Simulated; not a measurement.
Values are calculated unless marked as measured or tabulated.
Sm+, configuration [Kr] 4d10 4f6 5s1.75 5p6 6s1 5d0.25 (fractional occupations, a model configuration).

Level of theory: scalar-relativistic Kohn-Sham, revPBE, spin-polarised, spherical densities, finite nucleus; open shells are filled with parallel spins first (spin-orbit coupling, left out, can overturn this in heavy ions); Fermi nuclear charge, rms radius 5.0819 fm (a radial shooting solver on a logarithmic mesh with Libxc functionals).

Energy parts (hartree):
| part | energy |
|---|---|
| total | -10426.4685 |
| kinetic | 11143.8788 |
| electron-nucleus | -25366.9734 |
| Hartree | 4032.2842 |
| exchange-correlation | -235.6580 |

Orbitals (lengths in bohr, moments of r in powers of bohr; r(90%) holds 90 % of the orbital's charge):
| orbital | occ. | eigenvalue (hartree) | r(90%) | <r> | <r^4> | <1/r> |
|---|---|---|---|---|---|---|
| 1s up | 1 | -1715.464 | 0.0411 | 0.02274 | 1.317e-06 | 68.81 |
| 1s down | 1 | -1715.462 | 0.0411 | 0.02274 | 1.317e-06 | 68.81 |
| 2s up | 1 | -280.5193 | 0.150 | 0.09701 | 0.0002120 | 15.93 |
| 2s down | 1 | -280.5175 | 0.150 | 0.09700 | 0.0002120 | 15.93 |
| 2p up | 3 | -250.2598 | 0.139 | 0.08547 | 0.0001573 | 14.95 |
| 2p down | 3 | -250.2583 | 0.139 | 0.08547 | 0.0001572 | 14.95 |
| 3s up | 1 | -61.66260 | 0.374 | 0.2550 | 0.008335 | 5.827 |
| 3s down | 1 | -61.59358 | 0.374 | 0.2548 | 0.008307 | 5.832 |
| 3p up | 3 | -52.20153 | 0.379 | 0.2534 | 0.008723 | 5.492 |
| 3p down | 3 | -52.13275 | 0.379 | 0.2531 | 0.008688 | 5.498 |
| 3d up | 5 | -39.38814 | 0.360 | 0.2311 | 0.007047 | 5.212 |
| 3d down | 5 | -39.33517 | 0.360 | 0.2308 | 0.007006 | 5.217 |
| 4s up | 1 | -12.50874 | 0.832 | 0.5794 | 0.2088 | 2.445 |
| 4s down | 1 | -12.33512 | 0.832 | 0.5792 | 0.2084 | 2.445 |
| 4p up | 3 | -9.40133 | 0.892 | 0.6136 | 0.2744 | 2.250 |
| 4p down | 3 | -9.22718 | 0.892 | 0.6133 | 0.2740 | 2.250 |
| 4d up | 5 | -5.04176 | 1.01 | 0.6711 | 0.4458 | 1.973 |
| 4d down | 5 | -4.86597 | 1.01 | 0.6711 | 0.4482 | 1.973 |
| 5s up | 1 | -1.88175 | 2.02 | 1.400 | 7.206 | 0.9457 |
| 5s down | 0.75 | -1.76465 | 2.05 | 1.421 | 7.686 | 0.9279 |
| 5p up | 3 | -1.13337 | 2.40 | 1.639 | 14.49 | 0.7971 |
| 5p down | 3 | -1.04076 | 2.45 | 1.671 | 15.77 | 0.7777 |
| 4f up | 6 | -0.39397 | 1.71 | 0.9778 | 5.314 | 1.377 |
| 6s up | 1 | -0.32873 | 5.53 | 3.820 | 400.9 | 0.3289 |
| 5d up | 0.25 | -0.29399 | 4.30 | 2.720 | 146.7 | 0.4789 |
| 5d down | 0 | -0.23931 | 4.42 | 2.808 | 164.2 | 0.4608 |
| 4f down | 0 | -0.23590 | 1.90 | 1.055 | 9.624 | 1.326 |
| 6p up | 0 | -0.20843 | 7.11 | 4.870 | 1075 | 0.2566 |

The highest occupied level is 5d up at -8.000 eV. Spin moment in Bohr magnetons: 7.5. The electron density at the nucleus is 5.571e+05 e/bohr^3 (large components only).

Time and hardware: the run behind this took 0.34 s of wall time on one thread of Intel Xeon Platinum 8559C. The host was shared with other jobs.
